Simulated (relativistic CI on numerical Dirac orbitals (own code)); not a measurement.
## Electric-dipole transitions in Db60+

Method of calculation: Dirac-Coulomb-Breit CI, separate exchange-only KLI orbitals for each configuration, a model potential for QED, unscaled Slater integrals (own radial code, finite nucleus).

Configuration list (outside the closed core [Ar] 3d10): 4s2 4p6 4d9, 4s2 4p6 4d8 4f, 4s2 4p5 4d10, 4s2 4p5 4d9 4f, 4s 4p6 4d10, 4s 4p6 4d9 4f, 4s2 4p6 4d8 5s, 4s2 4p6 4d7 4f 5s, 4s2 4p6 4d8 5p, 4s2 4p5 4d9 5s, 4s2 4p6 4d8 5f, 4s2 4p6 4d7 5s 5p, 4p6 4d10 4f, 4s2 4p5 4d9 5d, 4s2 4p6 4d8 6p, 4p6 4d10 5p, 4p6 4d9 4f2, 4p6 4d8 4f3, 4p5 4d10 4f2, 4p5 4d9 4f3, 4p6 4d8 4f2 5s, 4s2 4p6 4d7 5s2, 4s2 4p6 4d6 4f 5s2, 4s2 4p5 4d7 4f 5s2, 4s 4p6 4d7 4f 5s2, 4p6 4d10 5s, 4p5 4d10 4f 5s. Double excitations out of closed p, d and f shells are left out; levels of such configurations are missing from the list, as are those of other unlisted configurations, and high levels can miss mixing partners. These lack a partner that the ground configuration has and come out too high: 4s2 4p6 4d8 5p, 4s2 4p5 4d9 5s, 4s2 4p6 4d8 5f, 4s2 4p5 4d9 5d, 4s2 4p6 4d8 6p.

```tsv
λ vac (Å)	Lower	Upper	A (s⁻¹)	log gf	S velocity/length
8.1861	4s2 4p6 4d9 2D_5/2 [1]	4s2 4p5 4d9 5s 2F°_7/2 [304]	1.15e+13	-0.04	0.93
9.4496	4s2 4p6 4d9 2D_5/2 [1]	4s2 4p6 4d8 5p 2F°_7/2 [186]	1.36e+13	0.16	0.93
9.4822	4s2 4p6 4d9 2D_3/2 [2]	4s2 4p6 4d8 5p 2D°_3/2 [208]	2.12e+13	0.06	0.93
13.446	4s2 4p6 4d9 2D_3/2 [2]	4s2 4p5 4d10 2P°_1/2 [159]	3.69e+13	0.30	0.97
13.478	4s2 4p6 4d8 4f 2K°_15/2 [54]	4s2 4p5 4d9 4f 2I_13/2 [204]	2.05e+13	0.89	0.90
13.491	4s2 4p6 4d8 4f 2K°_13/2 [37]	4s2 4p5 4d9 4f 2I_11/2 [193]	2.07e+13	0.83	0.90
23.996	4s2 4p6 4d9 2D_5/2 [1]	4s2 4p6 4d8 4f 2P°_3/2 [69]	1.36e+13	0.67	0.78
24.309	4s2 4p6 4d9 2D_5/2 [1]	4s2 4p6 4d8 4f 2F°_7/2 [68]	1.08e+13	0.88	0.78
24.326	4s2 4p6 4d9 2D_5/2 [1]	4s2 4p6 4d8 4f 2D°_5/2 [67]	9.64e+12	0.71	0.69
24.403	4s2 4p6 4d9 2D_3/2 [2]	4s2 4p6 4d8 4f 2F°_5/2 [83]	1.08e+13	0.76	0.77
24.701	4s2 4p6 4d9 2D_3/2 [2]	4s2 4p6 4d8 4f 2D°_3/2 [82]	8.89e+12	0.51	0.68
27.736	4s2 4p6 4d8 4f 4I°_15/2 [15]	4s2 4p5 4d9 4f 4H_13/2 [116]	4.40e+12	0.85	0.85
27.767	4s2 4p6 4d8 4f 2I°_13/2 [6]	4s2 4p5 4d9 4f 2H_11/2 [101]	4.55e+12	0.80	0.85
27.822	4s2 4p6 4d8 4f 4F°_7/2 [5]	4s2 4p5 4d9 4f 4F_5/2 [96]	2.54e+12	0.25	0.86
27.830	4s2 4p6 4d8 4f 4H°_13/2 [18]	4s2 4p5 4d9 4f 4G_11/2 [118]	3.32e+12	0.66	0.85
27.917	4s2 4p6 4d8 4f 4H°_11/2 [9]	4s2 4p5 4d9 4f 4G_9/2 [102]	3.93e+12	0.66	0.85
28.018	4s2 4p6 4d8 4f 4G°_9/2 [7]	4s2 4p5 4d9 4f 2G_7/2 [99]	3.47e+12	0.51	0.86
29.673	4s2 4p6 4d8 4f 2I°_13/2 [6]	4s2 4p5 4d9 4f 2I_13/2 [87]	1.01e+12	0.27	0.96
30.361	4s2 4p6 4d9 2D_5/2 [1]	4s2 4p6 4d8 4f 2F°_5/2 [28]	1.23e+12	0.01	0.63
30.368	4s2 4p6 4d9 2D_5/2 [1]	4s2 4p6 4d8 4f 2F°_7/2 [27]	1.20e+12	0.12	0.73
```

Terms are leading LS components. Brackets give the number of a level in order of energy, since labels repeat. The list gives strong lines, with weight on those to low levels, among the lowest 400 of 8065 levels, so that lines to higher ones, which can be the strongest, are missing. Levels whose partners in the same complex of configurations lie outside the list can be far off, and so can their lines. Rates are taken at the computed energies, electric ones in the length gauge. A velocity-to-length ratio far from 1 marks an uncertain rate.

At this charge energies of transitions that change n are usually good to better than 1 %, and those within a shell (Δn = 0) to a few per cent.

LS names give the leading component of a level, which can be under half, so a name can repeat, a term be missing and a line seem to break the LS rules.

The run behind this took 8.2 s of wall time on one thread of AMD EPYC 7B13 (Zen 3). The host was shared, so the time is rough.
